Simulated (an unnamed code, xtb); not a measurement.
One start relaxed at several levels (xtb for GFN2-xTB, else the unnamed code in def2-TZVP; the unnamed code runs restricted): C3H12Si2 (intended: SMILES CC(C)([SiH3])[SiH3]), positions of C1 and Si4 exchanged.

```xyz
17

C     -0.8933    -1.0245     1.1921
C      0.1257    -0.0199    -0.0299
C      0.6237    -0.9323    -1.1580
Si     1.3123     0.6256     0.6968
Si    -0.9831     1.3218    -0.7452
H      1.9714    -0.1539     1.1368
H      0.9600     1.2889     1.5165
H      1.9183     1.2339    -0.0091
H     -0.2306    -1.4045    -1.6903
H      1.2708    -1.7390    -0.7506
H      1.2177    -0.3513    -1.8964
H     -0.0564    -2.0852     1.7722
H     -1.3818    -0.1468     2.2662
H     -2.0383    -1.6322     0.4976
H     -1.4711     2.1882     0.3383
H     -0.2175     2.1285    -1.7070
H     -2.1276     0.7028    -1.4304
```
Charge 0, spin multiplicity 1.

Bonds are judged by distance (1.2 times the sum of covalent radii, 1.32 for bridging hydrogen, 1.5 where pieces are held stiffly; atoms across a flat four-ring of two O, N, S or halogen bridges, and doubly bridged s-block atoms, are not joined).

```tsv
level	first stationary point	lowering from it (kcal/mol)	final structure	point group	C–C bonds (Å)	C–Si bonds (Å)	C–H bonds (Å)	lowest mode (cm⁻¹)	rough cost (core-s, shared machine)
GFN2-xTB	minimum	0.0	same bonds	C2v	1.531	1.912	1.089 to 1.091	129	-
PBE-D3(BJ)	minimum	0.0	same bonds	C2v	(withheld)	(withheld)	(withheld)	(withheld)	1000
```

Estimate the withheld PBE-D3(BJ) entries.


- PBE-D3(BJ), C–C bonds (Å): 1.543
- PBE-D3(BJ), C–Si bonds (Å): 1.895
- PBE-D3(BJ), C–H bonds (Å): 1.100 to 1.103
- PBE-D3(BJ), lowest mode (cm⁻¹): 105

PBE-D3(BJ): Another start of this set ends 26.8 kcal/mol lower at this level (C[Si](C)(C)[SiH3]; C3v).
